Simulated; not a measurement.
Problem. Coulomb parameter of the 4f shell of the gadolinium ion Gd+ in the model configuration [Xe] 4f6.5 5d1 6s1.5, as a second difference U = [E(n + 0.5) + E(n - 0.5) - 2 E(n)] / (0.5)^2 with all orbitals relaxed. "Bare": the charge of the atom changes with n. "Screened": the 6s shell takes up the change at fixed total charge, which measures U(4f,4f) + U(6s,6s) - 2 U(4f,6s). Calculated with a radial shooting solver on a logarithmic mesh with Libxc functionals: Dirac Kohn-Sham, BLYP, spin-unpolarised, spherical densities, point nucleus; open shells are shared between the two j in proportion to 2j + 1. Estimate both.

Solution. U(bare) = 16.396 eV, U(screened by 6s) = 7.863 eV, against the Slater integral F0(4f,4f) = 30.108 eV with frozen orbitals.

Run times: 5 timed runs behind this took 0.25 to 0.26 s of wall time each (median 0.25 s), on one thread (processor not recorded).
